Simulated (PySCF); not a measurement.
**19F chemical shifts**

Non-relativistic, a single conformation, gas phase, one averaged value for each set of equivalent atoms. Geometry: GFN2-xTB; shieldings: GIAO PBE0/pcSseg-1; PySCF 2.14.

Shieldings were converted by a linear fit to measured shifts: 19F (scatter 6.0 ppm rms, 7.0 ppm with the 5 outliers that the fit left out vs CFCl3, solution or neat liquid, with a term for F on sp3 carbon). A few per cent of atoms miss by over 2 rms, more outside the fitted compound classes.

**Question.** Give the 19F shifts of `C=C(F)C(=C)/C=C/NC=O`.

**Answer.** 
```json
{"compound": "C=C(F)C(=C)/C=C/NC=O", "environment": "vinylic fluorine", "δ (ppm)": "-94.8"}
```

**Question.** Order these by 19F shift, lowest first.
A. C#C[C@](F)(CC)[SiH2]S
B. C=C(C)[Si@@H](C#N)C[C@@H](F)[SiH3]
C. N#CC1=CC[C@H](CCl)C(F)=C1
D. C=C(F)C[Si@](C)([SiH3])CC#N
E. O[SiH2]OC1=C[C@@H]1F
F. CC[C@@H]1C(=O)[C@@H](C#N)[C@@H]1F

**Answer.** B (-207.6 ppm, fluorine on an sp3 carbon), F (-194.6 ppm, fluorine on an sp3 carbon), A (-163.2 ppm, fluorine on an sp3 carbon), E (-144.4 ppm, fluorine on an sp3 carbon), C (-103.0 ppm, vinylic fluorine), D (-88.4 ppm, vinylic fluorine).

Timing: 7 timed runs behind this (PBE0/pcSseg-1 NMR shielding; inputs of 12 to 22 atoms) took 28 s to 3.5 min of wall time each (median 46 s), on one thread of various AMD EPYC and Arm Neoverse processors (where recorded). Some hosts were shared with other jobs, which can slow a run.
